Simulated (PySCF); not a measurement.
Computed shifts of a molecule C₄H₄N₂, PBE/pcSseg-1 in PySCF, GIAO, gas phase, equivalent atoms averaged, in ppm (number of nuclei): ¹³C: 151.5 (4). ¹⁵N: 377.1 (2). ¹H: 8.85 (4). References: ¹³C against TMS (σ = 182.0 ppm); ¹⁵N against NH3 (σ = 267.0 ppm); ¹H against TMS (σ = 31.49 ppm), references at their B3LYP-D3(BJ)/def2-TZVP geometries, non-relativistic. Geometry: ωB97X-D3(BJ)/def2-SVP. The values are those of a single conformer.

Task: Which structure fits?
A) C=C1C=NC=N1
B) c1cnccn1
C) C=C/N=C\C#N
D) N#CC=C=CN

Result: B, c1cnccn1
